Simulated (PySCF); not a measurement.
**Correlation energy of Cn (copernicium, neutral)**

Starting occupation: [Rn] 5f14 6d10 7s2. All numbers are calculated (PySCF 2.14, X2C-1e with screened-nucleus spin-orbit coupling, Gaussian nucleus, in dyall-v2z with one added diffuse shell each of s, p, d, f type (27s24p17d13f, 275 functions)). Frozen: [Xe] 4f14 5d10 5f14; 20 electrons correlated; the 234 highest virtual spinors left out.

MP2 pair energies summed by pair of shells (mhartree):

```
       pair   energy  share (%)
6d3/2-6d5/2  -132.51       23.0
6d5/2-6d5/2   -86.48       15.0
6d5/2-7s1/2   -68.38       11.9
6d3/2-7s1/2   -45.15        7.8
6d5/2-6p3/2   -42.37        7.4
6d3/2-6d3/2   -39.23        6.8
6d3/2-6p3/2   -32.81        5.7
6d5/2-6p1/2   -15.94        2.8
6p3/2-6p3/2   -14.91        2.6
7s1/2-7s1/2   -14.88        2.6
6d3/2-6p1/2   -13.79        2.4
6p1/2-6p3/2   -13.46        2.3
6p3/2-7s1/2   -12.39        2.2
6p3/2-6s1/2   -11.33        2.0
6d5/2-6s1/2    -9.59        1.7
6d3/2-6s1/2    -7.36        1.3
6p1/2-6s1/2    -5.12        0.9
6p1/2-6p1/2    -3.37        0.6
6p1/2-7s1/2    -3.27        0.6
6s1/2-6s1/2    -2.60        0.5
6s1/2-7s1/2    -1.34        0.2
```

Total MP2 correlation energy: -576.28 mhartree.

The virtual space was cut to 110 spinors, which keep -571.80 of the -576.28 mhartree of MP2 correlation.

| level | correlation energy (mhartree) |
| --- | --- |
| CCSD | -521.72 |
| (T) | -16.58 |
| CCSD(T) | -538.30 |

Diagnostics: T1 = 0.0095, largest double amplitude 0.071.

Cost of the coupled-cluster step: 1700 s of wall time on 8 threads of Neoverse-V1 (shared host), for 20 occupied and 110 virtual spinors.

Iterations:

```
Init t2, MP2 energy = -0.571803049867048
CCSD nocc = 20, nmo = 130
Init t2, MP2 energy = -0.571803049867048
Init E_corr(GCCSD) = -0.571803049867048
cycle = 1  E_corr(GCCSD) = -0.500090168077217  dE = 0.0717128818  norm(t1,t2) = 0.0936083
cycle = 2  E_corr(GCCSD) = -0.523842066610774  dE = -0.0237518985  norm(t1,t2) = 0.0287766
cycle = 3  E_corr(GCCSD) = -0.520708101510922  dE = 0.0031339651  norm(t1,t2) = 0.0109933
cycle = 4  E_corr(GCCSD) = -0.521516439325496  dE = -0.000808337815  norm(t1,t2) = 0.00363768
cycle = 5  E_corr(GCCSD) = -0.521764862375248  dE = -0.00024842305  norm(t1,t2) = 0.000602766
cycle = 6  E_corr(GCCSD) = -0.521719579122754  dE = 4.52832525e-05  norm(t1,t2) = 0.000180359
cycle = 7  E_corr(GCCSD) = -0.521720264987504  dE = -6.8586475e-07  norm(t1,t2) = 3.27913e-05
cycle = 8  E_corr(GCCSD) = -0.521722734559293  dE = -2.46957179e-06  norm(t1,t2) = 8.55901e-06
cycle = 9  E_corr(GCCSD) = -0.521722148372927  dE = 5.86186366e-07  norm(t1,t2) = 2.35688e-06
cycle = 10  E_corr(GCCSD) = -0.521722230899661  dE = -8.25267347e-08  norm(t1,t2) = 5.7268e-07
cycle = 11  E_corr(GCCSD) = -0.521722196273196  dE = 3.46264654e-08  norm(t1,t2) = 1.2143e-07
cycle = 12  E_corr(GCCSD) = -0.521722196917458  dE = -6.44261977e-10  norm(t1,t2) = 3.31503e-08
GCCSD converged
E(GCCSD) = -47285.7864330473  E_corr = -0.5217221969174578
```

This basis was not built for core-valence correlation, so the inner-shell part is incomplete.
